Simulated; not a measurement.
Results of a calculation; reference values are marked as such.
Xe III, 52 electrons, occupied as [Kr] 4d10 5s2 5p2 5d2 (not the ground configuration).

Code: a radial shooting solver on a logarithmic mesh with Libxc functionals. Model: scalar-relativistic Kohn-Sham, LDA (Slater exchange, Perdew-Wang correlation), spin-polarised, spherical densities, finite nucleus; open shells are filled with parallel spins first (spin-orbit coupling, left out, can overturn this in heavy ions); Fermi nuclear charge, rms radius 4.7859 fm.

Energy parts (hartree):
part                        energy
total                  -7438.76374
kinetic                 7820.25130
electron-nucleus      -17960.29084
Hartree                 2881.00375
exchange-correlation    -179.72796

Orbitals (lengths in bohr, moments of r in powers of bohr; r(90%) holds 90 % of the orbital's charge):
orbital  occ.  eigenvalue (hartree)  r(90%)      <r^2>      <r>
1s up       1             -1262.731  0.0480  0.0009654  0.02668
1s down     1             -1262.727  0.0480  0.0009654  0.02668
2s up       1             -197.4040   0.177    0.01552   0.1147
2s down     1             -197.3997   0.177    0.01552   0.1147
2p up       3             -177.3424   0.163    0.01229   0.1003
2p down     3             -177.3375   0.163    0.01229   0.1003
3s up       1             -41.15276   0.451     0.1076   0.3069
3s down     1             -41.14791   0.451     0.1076   0.3069
3p up       3             -34.67087   0.457     0.1077   0.3047
3p down     3             -34.66562   0.457     0.1077   0.3047
3d up       5             -25.02650   0.441    0.09340   0.2811
3d down     5             -25.02100   0.441    0.09339   0.2810
4s up       1              -8.22892    1.03     0.5802   0.7166
4s down     1              -8.21752    1.03     0.5797   0.7164
4p up       3              -6.17148    1.12     0.6660   0.7646
4p down     3              -6.15930    1.12     0.6645   0.7639
4d up       5              -3.16923    1.33     0.8915   0.8743
4d down     5              -3.15205    1.32     0.8824   0.8705
4f up       0              -0.35483    3.88      6.276    2.168
4f down     0              -0.29096    4.14      6.852    2.213
5s up       1              -1.62979    2.51      3.439    1.751
5s down     1              -1.54569    2.50      3.387    1.736
5p up       2              -1.14417    2.94      4.618    2.025
5p down     0              -1.05150    2.95      4.619    2.021
5d up       2              -0.54456    4.23      9.285    2.857
5d down     0              -0.46169    4.53      10.40    3.009
6s up       0              -0.49706    5.53      17.05    3.912
6s down     0              -0.44873    5.81      18.73    4.102
6p up       0              -0.36797    6.53      23.66    4.602
6p down     0              -0.33414    6.92      26.52    4.876
6d up       0              -0.20584    9.41      48.55    6.565
6d down     0              -0.18985    10.1      55.84    7.035

The highest occupied level is 5d up at -14.818 eV. The configuration is held as typed, so some empty levels lie below it. The density falls to 0.001 e/bohr^3 at r = 4.37 bohr. The electron density at the nucleus is 2.795e+05 e/bohr^3 (large components only). The spin density at the nucleus is -4.330 e/bohr^3 (1s -0.401, 2s -0.047, 3s -0.041, 4s 0.044, 5s -3.884). Spin moment in Bohr magnetons: 4. Summed over all electrons, <r^2> = 50.55 bohr^2, which gives a Langevin (diamagnetic) susceptibility term of -40 x 10^-6 cm^3/mol.

Run time: the run behind this took 0.29 s on one thread (processor not recorded).
